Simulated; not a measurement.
Ionisation of neutral neptunium, [Rn] 5f4 6d1 7s2, to [Rn] 5f4 6d1 7s1 as the strength of local exchange is varied. Calculated with a radial shooting solver on a logarithmic mesh with Libxc functionals: scalar-relativistic Kohn-Sham, Slater X-alpha exchange (alpha = 2/3 is LDA exchange), no correlation, spin-polarised, spherical densities, finite nucleus; open shells are filled with parallel spins first (spin-orbit coupling, left out, can overturn this in heavy ions); Fermi nuclear charge, rms radius 5.7436 fm.

alpha  E(Np) (hartree)  exchange (hartree)  IE (eV)  -e of the level emptied (eV)  <r> of it (bohr)
0.64       -28705.9043           -438.4181    5.050                    2.967 (7s)             4.276
0.667      -28724.5570           -457.2201    5.148                    3.069 (7s)             4.251
0.727      -28766.0523           -499.0902    5.376                    3.304 (7s)             4.196
0.754      -28784.7453           -517.9712    5.481                    3.415 (7s)             4.170
0.844      -28847.1454           -581.0844    5.847                    3.800 (7s)             4.086
0.848      -28849.9220           -583.8958    5.863                    3.818 (7s)             4.082
0.972      -28936.1306           -671.3129    6.401                    4.392 (7s)             3.966

NIST Atomic Spectra Database: 6.266 eV (measured). The Delta-SCF value meets it near alpha = 0.94. Open shells are spherical and high-spin; term and fine-structure splittings are not resolved. Spin-orbit splitting is averaged out at the scalar-relativistic level.

Time and hardware: 14 timed runs behind this took 0.3 to 0.33 s of wall time each (median 0.32 s), on one thread (processor not recorded).
